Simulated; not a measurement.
At12+, 73 electrons, occupied as [Kr] 4d10 4f14 5p6 5d5 6s2 (not the ground configuration). All-electron calculation, scalar-relativistic Kohn-Sham, RPBE, spin-polarised, spherical densities, finite nucleus; open shells are filled with parallel spins first (spin-orbit coupling, left out, can overturn this in heavy ions); Fermi nuclear charge, rms radius 5.5391 fm. Program: a radial shooting solver on a logarithmic mesh with Libxc functionals.

Local quantities along the radius. ELF = 1/(1 + alpha^2) is the electron localisation function; alpha = (tau - tau_W)/tau_unif compares the Pauli kinetic energy density with that of the uniform gas (summed over spins); -r V(r) is the screened charge that the Kohn-Sham potential of spin up presents (atomic units). tau is taken from the large components.

r (bohr)     ELF    alpha  -r V(r)
0.0006843  1.000  0.02004    84.69
0.000784   1.000  0.02066    84.63
0.0009054  1.000  0.02146    84.55
0.001046   1.000  0.02245    84.47
0.001208   0.999  0.02365    84.37
0.001384   0.999  0.02505    84.27
0.001598   0.999  0.02686    84.14
0.001845   0.999  0.02910    84.00
0.002114   0.999  0.03174    83.85
0.002442   0.999  0.03525    83.66
0.00282    0.998  0.03973    83.44
0.003256   0.998  0.04555    83.19
0.003731   0.997  0.05273    82.93
0.004309   0.996  0.06286    82.61
0.004976   0.994  0.07671    82.24
0.005701   0.991  0.09482    81.85
0.006584   0.985   0.1220    81.38
0.007604   0.974   0.1618    80.85
0.008781   0.953   0.2214    80.25
0.01006    0.914   0.3058    79.62
0.01162    0.838   0.4398    78.86
0.01342    0.712   0.6366    78.02
0.01537    0.561   0.8846    77.12
0.01775    0.420    1.174    76.07
0.0205     0.344    1.380    74.90
0.02368    0.344    1.379    73.61
0.02713    0.412    1.194    72.28
0.03133    0.535   0.9331    70.75
0.03618    0.656   0.7247    69.06
0.04146    0.726   0.6144    67.31
0.04788    0.739   0.5937    65.30
0.05529    0.682   0.6832    63.12
0.06386    0.549   0.9064    60.77
0.07316    0.409    1.201    58.39
0.08449    0.349    1.365    55.73
0.09758    0.418    1.179    52.97
0.1118     0.562   0.8828    50.26
0.1291     0.684   0.6804    47.27
0.1491     0.705   0.6465    44.18
0.1722     0.599   0.8183    41.03
0.1973     0.402    1.220    38.01
0.2278     0.293    1.554    34.83
0.2631     0.394    1.239    31.78
0.3015     0.590   0.8337    28.98
0.3482     0.707   0.6431    26.15
0.4021     0.705   0.6467    23.57
0.4643     0.594   0.8272    21.30
0.532      0.416    1.184    19.46
0.6144     0.302    1.521    17.84
0.7096     0.356    1.344    16.61
0.8129     0.490    1.020    15.67
0.9388     0.550   0.9052    14.83
1.084      0.494    1.013    14.13
1.252      0.410    1.200    13.58
1.435      0.379    1.280    13.18
1.657      0.404    1.216    12.83
1.913      0.445    1.116    12.59
2.192      0.456    1.093    12.67
2.532      0.385    1.263    12.51
2.924      0.220    1.884    12.29
3.377      0.066    3.770    12.14
3.869      0.010    9.785    12.06

On this mesh the ELF has minima near r = 0.021, 0.084, 0.23, 0.61, 1.4 bohr, which separate the shells, and maxima near 0.048 (0.74), 0.15 (0.71), 0.35 (0.71), 0.94 (0.55), 2.2 (0.46).

Self-consistent cycle (total energy in hartree, residual of the potential): 1: -22687.49813, 5e+01; 2: -22768.82282, 3e+01; 3: -22801.52797, 2e+00; 4: -22801.89241, 2e+00; 5: -22801.93032, 4e-02; 6: -22801.93380, 3e-03; 7: -22801.93386, 5e-03; 8: -22801.93390, 6e-04; 9: -22801.93391, 3e-04; 10: -22801.93391, 1e-04; 11: -22801.93391, 2e-05; 12: -22801.93391, 1e-06; 13: -22801.93391, 3e-08; 14: -22801.93391, 9e-09.

The run behind this took 0.27 s of wall time on one thread of Arm Neoverse V2. The host was shared, so the time is rough.
